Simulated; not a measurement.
Ionisation ladder of chromium, from Cr+ to Cr13+. Each ion is in the ground configuration listed by NIST, and IE = E(next ion) - E(this ion). Calculated with a radial shooting solver on a logarithmic mesh with Libxc functionals: scalar-relativistic Kohn-Sham, SCAN, spin-unpolarised, spherical densities, finite nucleus; meta-GGA in the generalised Kohn-Sham scheme; Fermi nuclear charge, rms radius 3.6452 fm.

species  configuration  E (hartree)  IE, Delta-SCF (eV)  IE, NIST (eV)       kind  error (eV)
Cr+           [Ar] 3d5  -1050.56553              15.798         16.486       exp.      -0.688
Cr2+          [Ar] 3d4  -1049.98497              30.437          30.96       exp.      -0.522
Cr3+          [Ar] 3d3  -1048.86643              47.901          49.16  semi-emp.      -1.259
Cr4+          [Ar] 3d2  -1047.10611              67.744          69.46  semi-emp.      -1.716
Cr5+          [Ar] 3d1  -1044.61657              89.644         90.635       exp.      -0.990
Cr6+              [Ar]  -1041.32220              162.08          160.3  semi-emp.        +1.8
Cr7+      [Ne] 3s2 3p5  -1035.36571              187.31          184.8  semi-emp.        +2.6
Cr8+      [Ne] 3s2 3p4  -1028.48211              213.41          209.5  semi-emp.        +3.9
Cr9+      [Ne] 3s2 3p3  -1020.63946              240.20          244.5  semi-emp.        -4.3
Cr10+     [Ne] 3s2 3p2  -1011.81216              267.63          270.8  semi-emp.        -3.2
Cr11+     [Ne] 3s2 3p1  -1001.97710              295.60            297  semi-emp.        -1.1
Cr12+         [Ne] 3s2   -991.11388              355.70          354.7  semi-emp.        +1.0
Cr13+         [Ne] 3s1   -978.04206              381.14         384.16  semi-emp.        -3.0

Reference values: NIST Atomic Spectra Database (exp. = measured, semi-emp. = semi-empirical, theory = theoretical value adopted there). Errors are taken from the NIST values before rounding. The ionisation energy per charge of the ion left behind rises most, in proportion, at Cr6+ ([Ar]), from 14.941 to 23.155 eV. Against the entries that are not theoretical the mean signed error is -0.9 % and the largest -4.2 %. Spin polarisation and multiplet splitting are left out, so open shells lie too high by an amount that depends on their filling.

Beside tabulated values, note that spin-unpolarised runs miss the spin-polarisation part of the exchange energy of open shells.

Cost: 14 timed runs behind this took 0.04 to 3.7 s of wall time each (median 0.08 s), on one thread (processor not recorded).
